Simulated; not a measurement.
At71+, 14 electrons, occupied as [Ne] 3s2 3p2.

Calculated with a radial shooting solver on a logarithmic mesh with Libxc functionals: scalar-relativistic Kohn-Sham, PBE, spin-unpolarised, spherical densities, finite nucleus; Fermi nuclear charge, rms radius 5.5391 fm.

Energy parts (hartree):
part                       energy
total                 -16470.3937
kinetic                19544.4577
electron-nucleus      -37145.7964
Hartree                 1316.3034
exchange-correlation    -185.3584

Orbitals (lengths in bohr, moments of r in powers of bohr; <r^-3> diverges for s and p1/2):
\begin{tabular}{lrrr}
orbital & occ. & eigenvalue (hartree) & <r^-3> \\ \hline
1s & 2 & -3758.262 & - \\
2s & 2 & -864.0673 & - \\
2p & 6 & -770.1425 & 35060 \\
3s & 2 & -349.3426 & - \\
3p & 2 & -322.0271 & 9967 \\
3d & 0 & -301.6993 & 1228 \\
4s & 0 & -186.2340 & - \\
4p & 0 & -175.1458 & 4056 \\
\end{tabular}

The highest occupied level is 3p at -8762.8 eV. The electron density at the nucleus is 3.805e+06 e/bohr^3 (large components only). Summed over all electrons, <r^2> = 0.1435 bohr^2, which gives a Langevin (diamagnetic) susceptibility term of -0.114 x 10^-6 cm^3/mol.

Timing: the run behind this took 0.06 s (wall time) on one thread (processor not recorded).
